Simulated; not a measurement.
K2+, 17 electrons, occupied as [Ne] 3s2 3p5.

Method: scalar-relativistic Kohn-Sham, PBE, spin-polarised, spherical densities, finite nucleus; open shells are filled with parallel spins first; Fermi nuclear charge, rms radius 3.4349 fm; computed with a radial shooting solver on a logarithmic mesh with Libxc functionals.

Energy parts (eV):
total: -16347.650
kinetic: 16446.954
electron-nucleus: -38537.147
Hartree: 6633.461
exchange-correlation: -890.918

Orbitals (lengths in bohr, moments of r in powers of bohr; r(max) is where P^2 peaks):
| orbital | occ. | eigenvalue (eV) | <r> | r(max) |
|---|---|---|---|---|
| 1s up | 1 | -3546.273 | 0.08105 | 0.05302 |
| 1s down | 1 | -3546.018 | 0.08105 | 0.05302 |
| 2s up | 1 | -376.8235 | 0.3874 | 0.3180 |
| 2s down | 1 | -376.6067 | 0.3874 | 0.3181 |
| 2p up | 3 | -303.6585 | 0.3503 | 0.2625 |
| 2p down | 3 | -303.3416 | 0.3502 | 0.2626 |
| 3s up | 1 | -56.9228 | 1.232 | 1.065 |
| 3s down | 1 | -55.6291 | 1.236 | 1.066 |
| 3p up | 3 | -39.7782 | 1.350 | 1.130 |
| 3p down | 2 | -38.5599 | 1.359 | 1.132 |
| 3d up | 0 | -15.8020 | 1.836 | 1.328 |
| 3d down | 0 | -14.9090 | 1.893 | 1.350 |
| 4s up | 0 | -14.0425 | 3.335 | 3.019 |

The highest occupied level is 3p down at -38.560 eV. The electron density at the nucleus is 5215 e/bohr^3 (large components only). The spin density at the nucleus is -0.0372 e/bohr^3 (1s -0.2141, 2s 0.0879, 3s 0.0890). Summed over all electrons, <r^2> = 15.53 bohr^2, which gives a Langevin (diamagnetic) susceptibility term of -12.3 x 10^-6 cm^3/mol. The density falls to 0.001 e/bohr^3 at r = 3.09 bohr. Spin moment in Bohr magnetons: 1.

The run behind this took 0.18 s of wall time on one thread of Arm Neoverse N1. The host was shared with other jobs.
